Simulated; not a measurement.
Species: CH8OSi2 (charge 0, singlet). SMILES: C[SiH2]O[SiH3]

Atoms: C1, Si2, O3, Si4, H5, H6, H7, H8, H9, H10, H11, H12. Bonds: C1-Si2, C1-H5, C1-H6, C1-H7, Si2-O3, Si2-H8, Si2-H9, O3-Si4, Si4-H10, Si4-H11, Si4-H12.

Optimised bond lengths (Å) and angles (degrees) at several levels: r2SCAN/def2-TZVP with the program; PBE0/def2-TZVP with the program; wB97X-V/def2-TZVP with the program.

| coordinate | r2SCAN/def2-TZVP | PBE0/def2-TZVP | wB97X-V/def2-TZVP |
|---|---|---|---|
| C1-Si2 | 1.856 | 1.857 | 1.860 |
| C1-H5 | 1.093 | 1.092 | 1.094 |
| C1-H7 | 1.093 | 1.093 | 1.095 |
| Si2-O3 | 1.643 | 1.640 | 1.643 |
| Si2-H8 | 1.488 | 1.489 | 1.488 |
| O3-Si4 | 1.635 | 1.632 | 1.636 |
| Si4-H10 | 1.482 | 1.484 | 1.481 |
| Si4-H11 | 1.486 | 1.487 | 1.485 |
| Si2-C1-H5 | 111.0 | 110.9 | 110.9 |
| Si2-C1-H7 | 110.5 | 110.2 | 110.5 |
| H5-C1-H6 | 108.2 | 108.3 | 108.3 |
| H5-C1-H7 | 108.0 | 108.1 | 108.2 |
| C1-Si2-O3 | 109.0 | 109.2 | 109.0 |
